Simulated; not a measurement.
`BC(F)Br` + `[AlH2][SH]` → `B[S][AlH2]` + `FCBr` at 400 K and 1 bar (ligand exchange at a B–C bond).

Program: an electronic-structure code. Geometries: PBE0-D4/def2-TZVP. ΔE: electronic, gas phase. CCSD(T)/CBS is the MP2 limit (def2-TZVPP, def2-QZVPP) plus CCSD(T) − MP2 in def2-TZVPP, frozen cores. This one scheme is used for every species. For Br outer-core shells are correlated without core-valence functions, which leaves a few kJ/mol of doubt a bond. Scalar relativity is left out up to krypton. Close contacts that the SMILES don't draw, and that count in the energies: Br···B 2.28 Å in `BC(F)Br`.

```json
{"species": "`BC(F)Br`", "CCSD(T)/CBS energy (Eh)": "-2737.73143", "H − E (kJ/mol)": "131.5", "S (J/(mol·K))": "325.8"}
{"species": "`[AlH2][SH]`", "CCSD(T)/CBS energy (Eh)": "-641.61836", "H − E (kJ/mol)": "79.4", "S (J/(mol·K))": "287.5"}
{"species": "`B[S][AlH2]`", "CCSD(T)/CBS energy (Eh)": "-667.02114", "H − E (kJ/mol)": "121.1", "S (J/(mol·K))": "331.1"}
{"species": "`FCBr`", "CCSD(T)/CBS energy (Eh)": "-2712.35054", "H − E (kJ/mol)": "97.1", "S (J/(mol·K))": "291.3"}
```

H − E and S are ideal-gas, rigid-rotor, harmonic terms from PBE0-D4/def2-TZVP, for one conformer and one mirror image of each species. 1 Eh = 2625.50 kJ/mol, R = 8.31446 J/(mol·K).

Task: By hand: ΔE, ΔH, ΔS and ΔG.

Result: ΔE = (-667.02114) + (-2712.35054) − (-2737.73143) − (-641.61836) = -0.02189 Eh = -57.5 kJ/mol. Δ(H − E) = 121.1 + 97.1 − 131.5 − 79.4 = 7.3, so ΔH = -50.2 kJ/mol. ΔS = 331.1 + 291.3 − 325.8 − 287.5 = 9.1 J/(mol·K). ΔG = -50.2 − 400 × (9.1)/1000 = -53.8 kJ/mol.

Task: By hand: the equilibrium constant, and the temperature at which ΔG would vanish if ΔH and ΔS stayed fixed.

Result: log₁₀ K = −ΔG/(RT ln 10) = 7.0. ΔH and −TΔS have one sign here, so there is no such temperature.

The number of gas molecules stays the same, so ΔS is small and ΔH decides. A doubt of 5 kJ/mol in ΔE shifts log₁₀ K by 0.7 here. Other conformers and mirror images would add mixing entropy, several J/(mol·K) or more a flexible species. These are equilibria of isolated gas molecules and say nothing of rates. Largest T1 diagnostic: 0.014 (customary marks: 0.02 for closed shells, 0.045 for open ones).

ΔS is within the doubt of such terms, so its sign, and with it that verdict, could turn.

Wall times of runs on species here (5 to 7 atoms): PBE0-D4/def2-TZVPP single point (4 runs), 0.85 to 3.5 s each; MP2/def2-QZVPP single point (3 runs), 5.5 to 22 s each; CCSD(T)/def2-TZVPP single point (4 runs), 4.7 s to 1.7 min each; PBE0-D4/def2-TZVP relaxation (4 runs), 6.5 to 39 s each; PBE0-D4/def2-TZVP vibrational analysis (4 runs), 14 s to 2 min each; CCSD(T)/def2-QZVPP single point, 59 s. They ran on 2 threads of Arm Neoverse V1 (where recorded). Some hosts were shared, so the times are rough. The program was a development build.
